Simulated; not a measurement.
Values are calculated unless marked as measured or tabulated.
The fermium ion Fm34+, configuration [Kr] 4d10 4f14 5s2 5p4. Level of theory: scalar-relativistic Kohn-Sham, exchange-only LDA, spin-polarised, spherical densities, point nucleus; open shells are filled with parallel spins first (spin-orbit coupling, left out, can overturn this in heavy ions) (a radial shooting solver on a logarithmic mesh with Libxc functionals).

Normalised radial functions P(r) = r R(r), r in bohr:

r,4f down
0.001088,0.0000
0.001247,0.0000
0.001417,0.0000
0.001611,0.0000
0.001831,0.0000
0.002097,0.0000
0.002384,0.0000
0.002709,0.0000
0.003079,0.0000
0.003528,0.0000
0.004009,0.0000
0.004557,0.0000
0.005179,0.0001
0.005934,0.0001
0.006744,0.0002
0.007665,0.0002
0.008711,0.0004
0.009901,0.0006
0.01134,0.0010
0.01289,0.0016
0.01465,0.0025
0.01665,0.0039
0.01908,0.0063
0.02169,0.0098
0.02465,0.0150
0.02801,0.0228
0.03209,0.0353
0.03648,0.0528
0.04146,0.0780
0.04712,0.1137
0.05398,0.1670
0.06135,0.2359
0.06973,0.3274
0.07925,0.4453
0.0908,0.6027
0.1032,0.7816
0.1173,0.9867
0.1333,1.2097
0.1515,1.4362
0.1736,1.6582
0.1973,1.8250
0.2242,1.9265
0.2548,1.9442
0.292,1.8612
0.3318,1.6916
0.3771,1.4510
0.4286,1.1672
0.4911,0.8558
0.5582,0.5873
0.6344,0.3671
0.721,0.2062
0.826,0.0977
0.9388,0.0418
1.067,0.0152
1.213,0.0046
1.389,0.0010
1.579,0.0002
1.795,0.0000

4f down: eigenvalue -1579.8 eV, 0 radial nodes, <r> = 0.295 bohr, 90 % of the charge inside 0.449 bohr.

The run behind this took 0.28 s of wall time on one thread (processor not recorded).
